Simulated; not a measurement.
# A relaxation, step by step

CH7BFNSi, singlet, PBE0-D4/def2-TZVP. Settings:

```yaml
hamiltonian: {xc: pbe0, dispersion: d4}
relax: {f_tol: 0.005, max_steps: 200}
```

Start, a step off a saddle point along its unstable mode:

```
12
angstrom
B 0.4265 -0.0957 1.3408
Si 1.2061 1.1768 0.0950
N -0.1131 -0.4683 0.1569
C -1.0827 -1.5125 -0.1625
H -0.1905 1.2808 -1.1357
F 0.3588 -0.4767 2.6075
H -0.0177 1.9992 -1.2836
H 1.3337 2.6800 0.1379
H 2.1356 0.8135 -1.0105
H -1.9601 -1.1086 -0.7061
H -0.6312 -2.2760 -0.8031
H -1.4656 -2.0125 0.7633
```

```tsv
step	energy less the last (meV)	largest force component (eV/Å)
1	1546.1	0.903
4	440.4	1.194
7	53.9	0.395
10	10.3	0.095
13	6.5	0.217
16	3.7	0.035
19 (rejected trial)	44.6	1.272
22	2.0	0.048
25	1.1	0.050
28	0.6	0.036
31	0.3	0.036
34	0.1	0.033
37	0.1	0.023
40	0.0	0.019
43	0.0	0.003
46	0.0	0.014
47	0.0	0.005
```

Step 13, positions (Å) and forces (eV/Å):

```csv
atom,x,y,z,Fx,Fy,Fz
B1,0.782,-0.370,1.844,-0.012,-0.005,-0.015
Si2,1.402,0.813,0.472,0.008,0.003,-0.010
N3,0.146,-0.423,0.621,0.002,-0.008,0.009
C4,-0.914,-1.122,-0.061,-0.006,0.002,-0.004
H5,-1.075,1.314,-2.525,0.084,0.212,0.050
F6,0.654,-1.001,2.998,0.004,0.000,0.004
H7,-0.810,1.995,-2.342,-0.080,-0.217,-0.049
H8,0.922,2.201,0.236,-0.004,0.005,0.003
H9,2.481,0.514,-0.509,-0.003,0.002,0.004
H10,-1.698,-0.425,-0.370,0.008,-0.004,0.003
H11,-0.532,-1.618,-0.957,-0.003,0.007,0.009
H12,-1.358,-1.876,0.591,0.002,0.003,-0.003
```

Last step (47):

```xyz
12
angstrom
B 0.8742 -0.4412 1.7554
Si 1.2859 0.9061 0.4586
N 0.0924 -0.3896 0.6193
C -1.0289 -1.0486 0.0001
H -0.4197 1.1192 -2.6786
F 0.9079 -1.1950 2.8402
H -0.7098 1.6645 -2.2592
H 0.7361 2.2892 0.4385
H 2.2450 0.7626 -0.6704
H -1.8485 -0.3438 -0.1612
H -0.7446 -1.4593 -0.9721
H -1.3903 -1.8640 0.6294
```

The run took about 84 s on 8 CPU threads of an Intel Xeon Platinum 8259CL (shared host).
